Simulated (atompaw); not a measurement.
## How hard is this francium PAW (atompaw) potential?

```
Element                 : Fr
Generator               : atompaw 4.2.0.5
Type                    : PAW
Functional              : LDA (PW92)
Relativity              : scalar-relativistic
Frozen core             : [Rn]
Valence charge          : 1
Reference configuration : 6d0 7s0.5 7p0.5
Partial waves           : 7s (bound): rc 3.00 bohr; 7s channel at 0.2 Ry: rc 3.00 bohr; 7p (bound): rc 3.00 bohr; 7p channel at 0.45 Ry: rc 3.00 bohr; 6d (bound, empty): rc 3.00 bohr; 6d channel at 0.4 Ry: rc 3.00 bohr
Local potential         : ultrasoft scheme with l = 3 at 0 Ry, radius 2.90 bohr
Core correction         : smooth core density matched at 1.85 bohr
Augmentation charge     : besselshape compensation charge, radius 2.30 bohr; PAW radius 3.00 bohr; waves and projectors: custom polynom2 7 10 vanderbiltortho
```

The pseudo-atom Hamiltonian at the reference potential is diagonalised in spherical Bessel functions j_l(qr) that vanish at 20 bohr, with q² up to the cutoff. All-electron valence levels (Ry): 7s -0.2022, 7p -0.0755, 6d -0.0552.

How do the lowest levels (Ry) of each channel move with the cutoff, and are there ghosts?

| cutoff (Ry) | s #1 | s #2 | s #3 | p #1 | p #2 | p #3 | d #1 | f #1 | Σ f·Δε (mRy) |
| --- | --- | --- | --- | --- | --- | --- | --- | --- | --- |
| 8 | -2.2842 | -0.2016 | -0.0184 | -0.9546 | -0.0742 | 0.0390 | -0.0535 | 0.0531 | 0.7 |
| 10 | -2.3018 | -0.2016 | -0.0184 | -0.9582 | -0.0747 | 0.0386 | -0.0544 | 0.0530 | 0.4 |
| 12 | -2.3219 | -0.2018 | -0.0185 | -0.9584 | -0.0747 | 0.0385 | -0.0546 | 0.0530 | 0.3 |
| 400 | -2.3390 | -0.2022 | -0.0186 | -0.9631 | -0.0750 | 0.0383 | -0.0549 | 0.0530 | 0.0 |

Result: ghost states, extra bound levels that the all-electron valence spectrum of the same l lacks: s at -31.8 eV, p at -13.1 eV (a true bound ghost makes a file unfit for plane-wave use); 10 mRy is reached at 6 Ry and 1 mRy at 8 Ry.

Time and hardware: the atompaw run behind this needed 11 s (wall time) on one thread (processor not recorded).
